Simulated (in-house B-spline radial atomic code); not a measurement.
**The berkelium ion Bk⁸⁺: 1s1 2s2 2p6 3s2 3p6 3d10 4s2 4p6 4d10 4f14 5s2 5p6 5d10 5f4 6s2 6p6 (with a hole in an inner shell)**

Computed with a B-spline radial code for spherical atoms: Dirac-Hartree-Fock, average of configuration, Fermi nucleus of rms radius 5.81532 fm.

Screening seen three ways: the hydrogenic charge with the same mean radius, Z_r = [3n² - l(l+1)]/(2<r>), the one with the same energy, Z_e = n√(-2ε), and Slater's rules. Values are occupation-weighted means over j. An effective charge above Z reflects the relativistic contraction of the inner shells.

```json
{"shell": "1s", "electrons": "1", "ε (eV)": "-134530", "<r> (bohr)": "0.01258", "Z_r": "119.23", "Z_e": "99.44", "Slater": "97.00"}
{"shell": "2s", "electrons": "2", "ε (eV)": "-26086", "<r> (bohr)": "0.05156", "Z_r": "116.38", "Z_e": "87.57", "Slater": "93.70"}
{"shell": "2p", "electrons": "6", "ε (eV)": "-21897", "<r> (bohr)": "0.04854", "Z_r": "103.01", "Z_e": "80.23", "Slater": "93.70"}
{"shell": "3s", "electrons": "2", "ε (eV)": "-6917.2", "<r> (bohr)": "0.1343", "Z_r": "100.53", "Z_e": "67.64", "Slater": "86.75"}
{"shell": "3p", "electrons": "6", "ε (eV)": "-5725.6", "<r> (bohr)": "0.1383", "Z_r": "90.36", "Z_e": "61.54", "Slater": "86.75"}
{"shell": "3d", "electrons": "10", "ε (eV)": "-4539", "<r> (bohr)": "0.1279", "Z_r": "82.10", "Z_e": "54.80", "Slater": "76.85"}
{"shell": "4s", "electrons": "2", "ε (eV)": "-1973.1", "<r> (bohr)": "0.2899", "Z_r": "82.80", "Z_e": "48.17", "Slater": "70.25"}
{"shell": "4p", "electrons": "6", "ε (eV)": "-1570", "<r> (bohr)": "0.3107", "Z_r": "74.04", "Z_e": "42.97", "Slater": "70.25"}
{"shell": "4d", "electrons": "10", "ε (eV)": "-1122", "<r> (bohr)": "0.3235", "Z_r": "64.92", "Z_e": "36.32", "Slater": "58.85"}
{"shell": "4f", "electrons": "14", "ε (eV)": "-689.73", "<r> (bohr)": "0.3151", "Z_r": "57.12", "Z_e": "28.48", "Slater": "47.45"}
{"shell": "5s", "electrons": "2", "ε (eV)": "-567.22", "<r> (bohr)": "0.5932", "Z_r": "63.21", "Z_e": "32.28", "Slater": "40.35"}
{"shell": "5p", "electrons": "6", "ε (eV)": "-432.32", "<r> (bohr)": "0.6585", "Z_r": "55.43", "Z_e": "28.18", "Slater": "40.35"}
{"shell": "5d", "electrons": "10", "ε (eV)": "-273.13", "<r> (bohr)": "0.7579", "Z_r": "45.52", "Z_e": "22.40", "Slater": "26.85"}
{"shell": "6s", "electrons": "2", "ε (eV)": "-181.35", "<r> (bohr)": "1.219", "Z_r": "44.30", "Z_e": "21.91", "Slater": "16.85"}
{"shell": "6p", "electrons": "6", "ε (eV)": "-138.44", "<r> (bohr)": "1.397", "Z_r": "37.95", "Z_e": "19.14", "Slater": "16.85"}
{"shell": "5f", "electrons": "4", "ε (eV)": "-134.32", "<r> (bohr)": "0.9581", "Z_r": "32.88", "Z_e": "15.71", "Slater": "18.95"}
```

The least bound orbital is 6p3/2 at -131.7 eV, and it is also the most diffuse (<r> = 1.447 bohr). The part-filled 1s shell lies below the filled 6p shell in orbital energy.

Spin-orbit splittings of the orbital energies (j = l + 1/2 above j = l - 1/2 when positive): 2p 5193 eV, 3p 1227 eV, 3d 241.5 eV, 4p 334.2 eV, 4d 61.31 eV, 4f 16.59 eV, 5p 85.68 eV, 5d 13.62 eV, 6p 20.09 eV, 5f 2.176 eV.

For the 1s electron the small component carries 14.5 % of the norm, the zero-frequency Breit interaction raises the level by 230.4 eV, self-energy by 438.1 eV, and vacuum polarisation lowers it by 118.6 eV.

Time and hardware: the calculation behind this took 1.3 s on one thread (processor not recorded).
